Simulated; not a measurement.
The mean radii <r> (bohr) of the occupied orbitals of an atom or ion are listed with their occupations. Calculated with a radial shooting solver on a logarithmic mesh with Libxc functionals: Dirac Kohn-Sham, BLYP, spin-unpolarised, spherical densities, point nucleus.

| orbital | occ. | <r> |
|---|---|---|
| 1s1/2 | 2 | 0.01503 |
| 2s1/2 | 2 | 0.06248 |
| 2p1/2 | 2 | 0.05102 |
| 2p3/2 | 4 | 0.06045 |
| 3s1/2 | 2 | 0.1625 |
| 3p1/2 | 2 | 0.1532 |
| 3p3/2 | 4 | 0.1703 |
| 3d3/2 | 4 | 0.1475 |
| 3d5/2 | 6 | 0.1526 |
| 4s1/2 | 2 | 0.3564 |
| 4p1/2 | 2 | 0.3563 |
| 4p3/2 | 4 | 0.3915 |
| 4d3/2 | 4 | 0.3924 |
| 4d5/2 | 6 | 0.4034 |
| 4f5/2 | 6 | 0.4043 |
| 4f7/2 | 8 | 0.4101 |
| 5s1/2 | 2 | 0.7687 |
| 5p1/2 | 2 | 0.8104 |
| 5p3/2 | 4 | 0.8939 |
| 5d3/2 | 4 | 1.048 |
| 5d5/2 | 6 | 1.081 |
| 6s1/2 | 1 | 1.758 |
| 6p1/2 | 2 | 1.983 |
| 6p3/2 | 1 | 2.191 |
| 6d3/2 | 1 | 2.988 |

Name the element and its charge. Open shells, if any, fill j = l - 1/2 first.

Answer. Z = 86, radon, charge +3: Rn3+ in [Xe] 4f14 5d10 6s1 6p3 6d1. The 1s radius gives Z: for a bare nucleus <r> = (2 gamma + 1)/(2Z) with gamma = sqrt(1 - (Z/c)^2), 0.01487 bohr for Z = 86, and screening makes it slightly larger (0.01503 here). The occupations add up to 83, and the charge is Z minus that.

The run behind this needed 0.27 s on one thread (processor not recorded).
